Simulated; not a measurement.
Species: Lr I. Configuration: [Rn] 5f14 7s2 7p1.

Method: Dirac Kohn-Sham, LDA (Slater exchange, Perdew-Wang correlation), spin-unpolarised, spherical densities, finite nucleus; open shells are shared between the two j in proportion to 2j + 1; Fermi nuclear charge, rms radius 5.95 fm (estimated from 0.836 A^(1/3) + 0.57 fm); computed with a radial shooting solver on a logarithmic mesh with Libxc functionals.

Energy parts (hartree):
| part | energy |
|---|---|
| total | -37708.3327 |
| kinetic | 49605.4261 |
| electron-nucleus | -100558.2507 |
| Hartree | 13820.5181 |
| exchange-correlation | -576.0262 |

Orbitals (lengths in bohr, moments of r in powers of bohr; r(90%) holds 90 % of the orbital's charge):
| orbital | occ. | eigenvalue (hartree) | r(90%) | <r^2> | <1/r> | <r^4> |
|---|---|---|---|---|---|---|
| 1s1/2 | 2 | -5627.976 | 0.0215 | 0.0001873 | 152.4 | 1.050e-07 |
| 2s1/2 | 2 | -1099.588 | 0.0753 | 0.002703 | 39.68 | 0.00001334 |
| 2p1/2 | 2 | -1066.930 | 0.0643 | 0.001801 | 39.85 | 7.280e-06 |
| 2p3/2 | 4 | -816.1942 | 0.0801 | 0.002953 | 26.01 | 0.00001721 |
| 3s1/2 | 2 | -287.1907 | 0.183 | 0.01762 | 14.20 | 0.0004747 |
| 3p1/2 | 2 | -271.6923 | 0.175 | 0.01558 | 14.16 | 0.0003914 |
| 3p3/2 | 4 | -212.2484 | 0.204 | 0.02158 | 10.47 | 0.0007293 |
| 3d3/2 | 4 | -187.7860 | 0.181 | 0.01595 | 10.38 | 0.0004476 |
| 3d5/2 | 6 | -176.6348 | 0.189 | 0.01751 | 9.734 | 0.0005295 |
| 4s1/2 | 2 | -77.77245 | 0.381 | 0.07995 | 6.089 | 0.009147 |
| 4p1/2 | 2 | -70.44214 | 0.380 | 0.07842 | 5.993 | 0.009004 |
| 4p3/2 | 4 | -54.08367 | 0.436 | 0.1037 | 4.728 | 0.01557 |
| 4d3/2 | 4 | -42.51450 | 0.436 | 0.1001 | 4.560 | 0.01530 |
| 4d5/2 | 6 | -39.66349 | 0.451 | 0.1077 | 4.332 | 0.01761 |
| 4f5/2 | 6 | -24.40372 | 0.440 | 0.09576 | 4.103 | 0.01576 |
| 4f7/2 | 8 | -23.59765 | 0.447 | 0.09918 | 4.017 | 0.01684 |
| 5s1/2 | 2 | -18.26992 | 0.755 | 0.3213 | 2.786 | 0.1441 |
| 5p1/2 | 2 | -15.16547 | 0.781 | 0.3395 | 2.677 | 0.1635 |
| 5p3/2 | 4 | -10.79195 | 0.899 | 0.4500 | 2.185 | 0.2882 |
| 5d3/2 | 4 | -6.25083 | 0.996 | 0.5358 | 1.967 | 0.4301 |
| 5d5/2 | 6 | -5.61113 | 1.04 | 0.5806 | 1.872 | 0.5067 |
| 5f5/2 | 6 | -0.57409 | 1.55 | 1.162 | 1.367 | 2.872 |
| 5f7/2 | 8 | -0.47629 | 1.62 | 1.257 | 1.322 | 3.483 |
| 6s1/2 | 2 | -2.67972 | 1.67 | 1.547 | 1.155 | 3.455 |
| 6p1/2 | 2 | -1.73063 | 1.88 | 1.907 | 1.031 | 5.457 |
| 6p3/2 | 4 | -1.04937 | 2.31 | 2.845 | 0.8148 | 12.45 |
| 7s1/2 | 2 | -0.24696 | 4.86 | 12.41 | 0.3808 | 241.3 |
| 7p1/2 | 0.333333 | -0.10518 | 6.59 | 21.98 | 0.2867 | 809.7 |
| 7p3/2 | 0.666667 | -0.06398 | 8.28 | 34.69 | 0.2261 | 2008 |

The highest occupied level is 7p3/2 at -1.741 eV. The electron density at the nucleus is 1.567e+07 e/bohr^3. The density falls to 0.001 e/bohr^3 at r = 5.23 bohr.

Time and hardware: the run behind this took 0.3 s of wall time on one thread (processor not recorded).
